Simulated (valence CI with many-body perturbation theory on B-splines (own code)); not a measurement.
The numbers below are computed, except where a source is named.
From CI to CI+MBPT in Pu XIII

Level of theory: configuration interaction combined with many-body perturbation theory (CI+MBPT): four valence electrons over a frozen Dirac-Fock core [Xe] 4f14 5d10, a basis of 8 s, 8 p, 9 d, 9 f, 6 g, 3 h, 2 i functions for each j, with the one-electron correlation potential Σ1 (screened to all orders), the two-electron term Σ2, the three-electron term Σ3, Breit, model QED; selected single and double excitations, second order for the rest, scaled by the run's own slope (own B-spline code, finite nucleus).

No measured spectrum was set against this ion. As an estimate, levels hold to about 250 cm⁻¹ or 0.2 % of their energy and the worst to 1 %, as in measured heavy ions of charge 2 to 7; those with d or f electrons hold less well. Core correlation moves these levels by up to 22000 cm⁻¹, and in measured spectra 5 to 20 % of such shifts remained as error; rates that hang on mixing are uncertain with them.

Each rung adds one term. CI alone is the Dirac-Coulomb CI over the frozen core; QED comes last and gives the full result, which names the levels. Energies are above (6s^2 6p1/2^2) J=0 on the same rung, in eV. A blank means that the level has no clear partner on that rung.

Levels are named by their leading jj configuration (3d3/2^4 stands for four electrons in 3d with j = 3/2), which in mixed levels can hold well under half, so a name can repeat and another be missing. Letters in brackets count levels of one name in rising energy.

| Level | CI alone | + Σ1 | + Σ2 | + Σ3 | + Breit | Full |
| --- | --- | --- | --- | --- | --- | --- |
| (5f5/2 6s^2 6p1/2) J=3 | 14.076 | 14.264 | 12.796 | 12.776 | 12.403 | 12.346 |
| (5f5/2 6s^2 6p1/2) J=2 | 14.628 | 14.856 | 13.580 | 13.591 | 13.231 | 13.177 |
| (5f7/2 6s^2 6p1/2) J=3 | 16.043 | 16.342 | 14.832 | 14.822 | 14.403 | 14.352 |
| (5f7/2 6s^2 6p1/2) J=4 | 16.333 | 16.635 | 15.238 | 15.162 | 14.736 | 14.685 |
| (6s^2 6p1/2 6p3/2) J=1 | 15.592 | 15.941 | 16.139 | 16.166 | 15.986 | 15.995 |
| (6s^2 6p1/2 6p3/2) J=2 | 17.279 | 17.604 | 17.466 | 17.465 | 17.265 | 17.268 |
| (5f5/2^2 6s^2) J=4 | 30.192 | 30.557 | 27.495 | 27.504 | 26.775 | 26.661 |
| (5f5/2^2 6s^2) J=2 |  | 31.423 | 28.459 | 28.467 | 27.739 | 27.627 |
| (5f5/2 5f7/2 6s^2) J=5 | 31.425 | 31.892 | 28.837 | 28.840 | 28.063 | 27.955 |
| (5f5/2 5f7/2 6s^2) J=3 |  |  | 29.184 | 29.210 | 28.494 | 28.398 |
| (5f5/2 5f7/2 6s^2) J=4 |  |  | 29.285 | 29.312 | 28.564 | 28.463 |
| (5f7/2^2 6s^2) J=6 | 32.451 | 32.992 | 29.955 | 29.958 | 29.149 | 29.046 |
| (5f5/2 6s^2 6p3/2) J=3 |  |  | 30.059 | 30.084 | 29.482 | 29.421 |
| (5f5/2 6s^2 6p3/2) J=2 [a] |  |  | 30.342 | 30.384 | 29.733 | 29.653 |
| (5f7/2^2 6s^2) J=4 |  |  | 30.523 | 30.562 | 29.791 | 29.701 |
| (5f5/2^2 6s^2) J=0 | 33.909 | 34.323 | 31.103 | 31.131 | 30.401 | 30.289 |
| (5f5/2 6s^2 6p3/2) J=4 |  |  | 31.037 | 31.012 | 30.412 | 30.356 |
| (5f5/2 6s^2 6p3/2) J=2 [b] |  |  | 31.324 | 31.309 | 30.651 | 30.576 |
| (5f5/2 6s^2 6p3/2) J=1 | 32.373 | 32.929 | 31.525 | 31.482 | 30.934 | 30.882 |
| (5f5/2 5f7/2 6s^2) J=1 | 34.473 | 34.957 | 31.742 | 31.770 | 31.010 | 30.905 |
| (5f5/2 5f7/2 6s^2) J=6 | 34.662 | 35.182 | 31.936 | 31.944 | 31.148 | 31.043 |
| (5f7/2 6s^2 6p3/2) J=3 |  | 33.336 | 31.928 | 31.944 | 31.347 | 31.302 |
| (5f7/2 6s^2 6p3/2) J=5 | 32.586 | 33.247 | 32.036 | 31.973 | 31.375 | 31.332 |
| (5f7/2^2 6s^2) J=2 |  |  | 32.398 | 32.450 | 31.693 | 31.602 |
| (5f7/2 6s^2 6p3/2) J=4 | 34.467 | 35.058 | 33.232 | 33.075 | 32.447 | 32.389 |
| (5f7/2 6s^2 6p3/2) J=2 |  |  | 33.226 | 33.236 | 32.711 | 32.684 |
| (5f7/2^2 6s^2) J=0 | 34.931 | 35.621 | 34.459 | 34.580 | 33.976 | 33.922 |
| (6s^2 6p3/2^2) J=2 |  |  | 35.932 | 35.732 | 35.242 | 35.227 |
| (5f5/2 6s 6p1/2^2) J=2 | 36.975 | 37.330 | 36.312 | 36.281 | 36.008 | 35.768 |
| (5f5/2 6s 6p1/2^2) J=3 | 37.459 | 37.824 | 36.801 | 36.765 | 36.485 | 36.245 |
| (5f7/2 6s 6p1/2^2) J=4 | 38.948 | 39.410 | 38.419 | 38.371 | 38.046 | 37.812 |

Task: How does the ionisation energy move along the ladder, and which term matters most?

Result: CI alone 200.73, + Σ1 203.09, + Σ2 202.71, + Σ3 202.68, + Breit 202.39, + QED 202.39 eV. The largest step is Σ1, 2.36 eV. NIST lists 200 ± 3 eV (theoretical).

Cost: the run behind this needed 9.2 min (wall time) on one thread of Intel Xeon at 2.3 GHz. The host was shared with other jobs.
